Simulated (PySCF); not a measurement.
The aim was a calculation of C$_{4}$H$_{5}$, charge +1, singlet, geometry from GFN2-xTB (a state made from the parent by changing its charge) with CCSD/3-21G in PySCF.

Here is a job for PySCF.
```python
from pyscf import gto, scf, cc

mol = gto.Mole()
mol.atom = '''
    C    -1.49423848   -1.06011019   -0.61523117
    C    -0.41244242   -0.48009847   -0.35546735
    C     0.19479465    0.54318263    0.48122317
    C     1.47225798    0.89394615    0.45708491
    H    -2.40691711   -1.56070880   -0.84553612
    H     0.32250204   -0.95470920   -1.03914524
    H    -0.52027962    1.00725480    1.14868765
    H     2.21646608    0.45832589   -0.19067782
    H     1.82599827    1.66831659    1.12101415
'''
mol.basis = '3-21g'
mol.charge = 1
mol.verbose = 3
mol.spin = 1
mol.build()

mf = scf.RHF(mol)
mf.kernel()

mycc = cc.CCSD(mf)
mycc.kernel()
print('E(CCSD) = %.10f' % mycc.e_tot)
mf.analyze()
```

Output, abridged:

```
Traceback (most recent call last):
  File "input.py", line 19, in <module>
  File "site-packages/pyscf/gto/mole.py", line 2604, in build
  File "site-packages/pyscf/gto/mole.py", line 2392, in nelec
RuntimeError: Electron number 28 and spin 1 are not consistent
Note mol.spin = 2S = Nalpha - Nbeta, not 2S+1
```

### Question
Find the mistake and give the fix.

### Answer
spin was given the multiplicity 2S+1, but PySCF reads 2S. The run stops with an error: `RuntimeError: Electron number 28 and spin 1 are not consistent`. Mend: spin=0.
```diff
 mol.charge = 1
-mol.spin = 1
 mol.build()
```
The mended run converges to -153.49647 Eh.
